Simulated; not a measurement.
`CB1[SiH2]C[SiH2]1` → `BC(=C)[SiH2][SiH3]`  (isomerisation)

Isolated molecules relaxed with PBE0-D4/def2-TZVP; ΔE leaves out vibrations. CCSD(T)/CBS adds triple-zeta CCSD(T) − MP2 to the extrapolated MP2 energy (def2 sets, frozen cores). Functionals use def2-TZVPP. Each species was taken in one conformer, which may not be the lowest.

| level | ΔE (eV) |
| --- | --- |
| ωB97X-V | 0.54 |
| HF/def2-QZVPP | 0.02 |

What does CCSD(T)/CBS give? (Best estimate.)

The program gave: +0.46 eV. The listed levels differ from it by 0.08, -0.44 eV.

Largest T1 diagnostic among the species: 0.013.

From PBE to PBE0 (25 % exact exchange), in def2-TZVPP and without D4, ΔE moves by +0.04 eV. In def2-TZVPP, CCSD(T) changes the Hartree–Fock value by +0.39 eV (the triples alone add +0.01 eV) and MP2 changes it by +0.44 eV.

CCSD(T)/CBS has its own doubt, a few kJ/mol and more with outer-core shells, so smaller differences from it don't rank the levels.

Wall times of runs on species here (14 atoms): PBE0-D4/def2-TZVPP single point (2 runs), 5.5 to 6.5 s each; CCSD(T)/def2-TZVPP single point (2 runs), 16 to 17 min each. They ran on 4 threads of Arm Neoverse V1. The hosts were shared with other jobs. The program was a development build.
